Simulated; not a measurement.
Reactions of `C[Si](C)(C)[Ga]([Cl])[Cl]`.

Gas-phase electronic energies from the program, PBE0-D4/def2-TZVP geometries. CCSD(T)/CBS adds triple-zeta CCSD(T) − MP2 to the extrapolated MP2 energy (def2 sets, frozen cores). This one scheme is used for every species. DFT in def2-TZVPP. Elements past krypton have def2 core potentials. For Ga, I, Li outer-core shells are correlated without core-valence functions, which leaves a few kJ/mol of doubt a bond. Scalar relativity is left out up to krypton. One conformer a species, not always the lowest.

```tsv
reaction	B2PLYP (kcal/mol)	revPBE-D4 (kcal/mol)	ωB97M-V (kcal/mol)	LDA (SPW92) (kcal/mol)
`C[Si](C)(C)[Ga]([Cl])[Cl]` + `C[Si](F)(F)CO` → `C[Si](C)(C)C[Si](C)(F)F` + `[OH][Ga]([Cl])[Cl]`	-34.4	-29.8	-35.0	-30.6
`C[Si](C)(C)[Ga]([Cl])[Cl]` + H–F → `C[Si](C)(C)F` + `[Cl][GaH][Cl]`	-30.6	-22.5	-30.2	-26.3
`C[Si](C)(C)[Ga]([Cl])[Cl]` + NH₃ → `C[Si](C)(C)N` + `[Cl][GaH][Cl]`	-5.1	-0.2	-5.6	-3.3
`C[Si](C)(C)[Ga]([Cl])[Cl]` + `[Li][OH]` → `[Li][O][Si](C)(C)C` + `[Cl][GaH][Cl]`	-25.6	-19.0	-25.3	-21.3
`C[Si](C)(C)[Ga]([Cl])[Cl]` + `F[SiH3]` → `[SiH3][Ga]([Cl])[Cl]` + `C[Si](C)(C)F`	-5.4	-4.5	-5.7	-7.0
`C[Si](C)(C)[Ga]([Cl])[Cl]` + HI → `[Cl][Ga]([Cl])[I]` + trimethylsilane	-21.6	-16.6	-20.3	-16.6
```

Q: Give the CCSD(T)/CBS values in the same order. (Best estimate.)

A: Computed: -35.7, -27.4, -3.9, -24.5, -4.6, -20.6 kcal/mol.

Largest T1 diagnostic: 0.013, for `[Li][OH]`.

Wall times of runs on species here: PBE0-D4/def2-TZVP vibrational analysis (15 runs), 1.2 s to 4.1 min each. They ran on 2 to 8 threads of various AMD EPYC, Arm Neoverse and Intel Xeon processors (where recorded), plus one NVIDIA H100 GPU for 3 of the runs. Some shared hosts and GPUs; development build.
